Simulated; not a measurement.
Results of a calculation; reference values are marked as such.
Species: Rf4+. Configuration: [Rn] 5f14.

Level of theory: scalar-relativistic Kohn-Sham, PBE, spin-unpolarised, spherical densities, point nucleus (a radial shooting solver on a logarithmic mesh with Libxc functionals).

Energy parts (hartree):
part                        energy
total                  -38522.0150
kinetic                 48608.1181
electron-nucleus      -100428.4780
Hartree                 13890.7261
exchange-correlation     -592.3811

Orbitals (lengths in bohr, moments of r in powers of bohr; r(max) is where P^2 peaks; r(90%) holds 90 % of the orbital's charge):
| orbital | occ. | eigenvalue (hartree) | <1/r> | r(90%) | r(max) | <r> |
|---|---|---|---|---|---|---|
| 1s | 2 | -5819.477 | 158.3 | 0.0211 | 0.006308 | 0.01119 |
| 2s | 2 | -1144.715 | 37.30 | 0.0739 | 0.03932 | 0.04696 |
| 2p | 6 | -898.4289 | 28.35 | 0.0752 | 0.03521 | 0.04577 |
| 3s | 2 | -300.9347 | 13.49 | 0.180 | 0.1126 | 0.1218 |
| 3p | 6 | -234.5019 | 11.04 | 0.194 | 0.1191 | 0.1295 |
| 3d | 10 | -188.4270 | 10.07 | 0.184 | 0.09804 | 0.1187 |
| 4s | 2 | -83.05675 | 5.905 | 0.373 | 0.2497 | 0.2609 |
| 4p | 6 | -61.52570 | 4.963 | 0.414 | 0.2740 | 0.2876 |
| 4d | 10 | -43.96264 | 4.466 | 0.437 | 0.2764 | 0.2969 |
| 4f | 14 | -26.66766 | 4.123 | 0.436 | 0.2350 | 0.2851 |
| 5s | 2 | -20.76469 | 2.754 | 0.738 | 0.5041 | 0.5242 |
| 5p | 6 | -13.78995 | 2.302 | 0.851 | 0.5696 | 0.5999 |
| 5d | 10 | -7.65579 | 1.942 | 0.997 | 0.6318 | 0.6882 |
| 5f | 14 | -2.06715 | 1.415 | 1.45 | 0.7413 | 0.9302 |
| 6s | 2 | -4.28117 | 1.180 | 1.61 | 1.043 | 1.133 |
| 6p | 6 | -2.62669 | 0.9079 | 2.04 | 1.275 | 1.424 |
| 6d | 0 | -1.32241 | 0.6185 | 2.98 | 1.735 | 2.028 |
| 7s | 0 | -1.32847 | 0.4932 | 3.61 | 2.397 | 2.575 |

The highest occupied level is 5f at -56.250 eV. For comparison, the ionisation energy in NIST's Atomic Spectra Database is 64 eV (theoretical). In exact Kohn-Sham theory the highest level is minus the ionisation energy, but local and semilocal functionals leave it too shallow, through self-interaction and a potential that decays too fast; potentials with the right tail come closer. Summed over all electrons, <r^2> = 42.74 bohr^2, which gives a Langevin (diamagnetic) susceptibility term of -33.9 x 10^-6 cm^3/mol.

Beside tabulated values, note that scalar-relativistic runs lack spin-orbit coupling.

Run time: the calculation behind this took 0.23 s of wall time on one thread (processor not recorded).
